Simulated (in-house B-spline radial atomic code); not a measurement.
## Binding energies in Fm II (Fm+)

NIST's tabulated ground configuration is [Rn] 5f12 7s1; each binding energy is the energy of the ion with one electron taken from that subshell, relaxed, less that of the parent. All numbers are computed (Dirac-Kohn-Sham B3LYP, spherical fractional occupations; Fermi nucleus of rms radius 5.88517 fm) with a B-spline radial code for spherical atoms, not measured. Energies include first-order Breit, QED and recoil terms.

Caution: exact exchange at fractional occupations of open shells leaves self-interaction of up to several eV.

```csv
subshell,X-ray name,binding energy (eV),-ε (eV),relaxation (eV)
1s,K,142239,142322.9,-799.6
2s,L1,27515.1,27509.1,-147.9
2p1/2,L2,26694.4,26635.8,-199.6
2p3/2,L3,20868.1,20787.9,-154.2
3s,M1,7156.2,7146.4,-40.9
3p1/2,M2,6753.5,6738.9,-45.3
3p3/2,M3,5384.8,5359.8,-40.5
3d3/2,M4,4758.4,4719.4,-50.1
3d5/2,M5,4495.9,4454.8,-48.8
4s,N1,1927.6,1919.2,-16.5
4p1/2,N2,1737.9,1728.8,-16.7
4p3/2,N3,1366.4,1353.6,-16.2
4d3/2,N4,1067.4,1052.8,-16.5
4d5/2,N5,1001.6,986.1,-16.5
4f5/2,N6,607.4,589.6,-17.8
4f7/2,N7,589.4,571.1,-17.9
5s,O1,454.7,448.9,-7.9
5p1/2,O2,375.6,369.7,-7.8
5p3/2,O3,279.8,272.5,-8.0
5d3/2,O4,163.4,156.1,-7.6
5d5/2,O5,149.2,141.6,-7.7
6s,P1,74.39,69.09,-5.69
6p1/2,P2,50.23,45.09,-5.41
6p3/2,P3,35.27,30.06,-5.28
5f,-,19.74,12.85,-6.75
7s,-,12.4,9.66,-2.78
```

Relaxation = -ε minus the binding energy without Breit, QED and recoil terms. With a density functional, K lines can miss by some tenths of a per cent, more in light atoms.

Emission lines follow as differences of binding energies, with λ = 12398.42 eV·Å / E:

```csv
line,holes,energy (eV),wavelength (Å)
K-L3,1s → 2p3/2,121370.8,0.10215
K-L2,1s → 2p1/2,115544.5,0.1073
K-M3,1s → 3p3/2,136854.1,0.090596
L3-M5,2p3/2 → 3d5/2,16372.2,0.75728
L2-M4,2p1/2 → 3d3/2,21936.0,0.56521
L1-M3,2s → 3p3/2,22130.3,0.56025
L3-M1,2p3/2 → 3s,13711.9,0.90421
L2-N4,2p1/2 → 4d3/2,25627.0,0.4838
M5-N7,3d5/2 → 4f7/2,3906.5,3.1738
M4-N6,3d3/2 → 4f5/2,4151.0,2.9869
```

Problem. What screening constant σ does Moseley's law, E = (3/4)·13.6057 eV·(Z - σ)², need for K-L3?

Solution. σ = -9.06.

Moseley's non-relativistic formula needs a falling, then negative, screening constant for heavy elements, because relativity binds the 1s electron more strongly than the formula allows.

Problem. What does it cost to remove both a 1s and a 2s electron?

Solution. 170330 eV, which is 573.1 eV more than the two single binding energies together.

Problem. What does it cost to remove both a 2p3/2 and a 5p1/2 electron?

Solution. 21271 eV, which is 27.06 eV more than the two single binding energies together.

Problem. What does it cost to remove both a 4s and a 4p3/2 electron?

Solution. 3332.8 eV, which is 38.77 eV more than the two single binding energies together.

Run times: 40 timed runs behind this needed 1.3 to 1.9 s of wall time each (median 1.4 s), on one thread (processor not recorded).
